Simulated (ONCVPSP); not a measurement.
**PBE ONCV dataset for Li (Z = 3), scalar-relativistic all-electron reference.**

```
Element                 : Li (Z = 3)
Generator               : ONCVPSP 4.0.1
Type                    : optimised norm-conserving Vanderbilt (ONCV)
Functional              : PBE
Relativity              : scalar-relativistic
Frozen core             : [He]
Valence charge          : 1
Reference configuration : 2s1
Partial waves           : 2s: rc 3.30 bohr, ncon 4, nbas 7, qcut 2.3 1/bohr, 2 projectors, debl 1.8 Ha; p scattering state at 0.05 Ha: rc 3.40 bohr, ncon 4, nbas 9, qcut 2.9 1/bohr, 1 projector; d scattering state at 0.34 Ha: rc 3.00 bohr, ncon 3, nbas 5, qcut 2.9 1/bohr, 2 projectors, debl 0.5 Ha
Local potential         : polynomial inside 2.10 bohr (lpopt 1, dvloc0 0 Ha)
Core correction         : Teter function, fcfact 4.75, rcfact 1.35
```

All-electron outer shells of the reference configuration (PBE, scalar-relativistic, ld1.x):

```tsv
shell	level (eV)	outermost node (bohr)	outermost maximum (bohr)
1s	-51.85	–	0.36
2s	-2.87	0.83	3.12
```

(1) Does the generator finish with these settings?

Results:

(1) No. ONCVPSP 4.0.1 stopped with "test_data: must have ncon+3 <= nbas <= ncon+5, l= 2": the input breaks a rule of the program on the basis size: nbas must lie between ncon + 3 and ncon + 5.

Run time: the ONCVPSP run behind this lasted 0.01 s of wall time on one thread (processor not recorded).
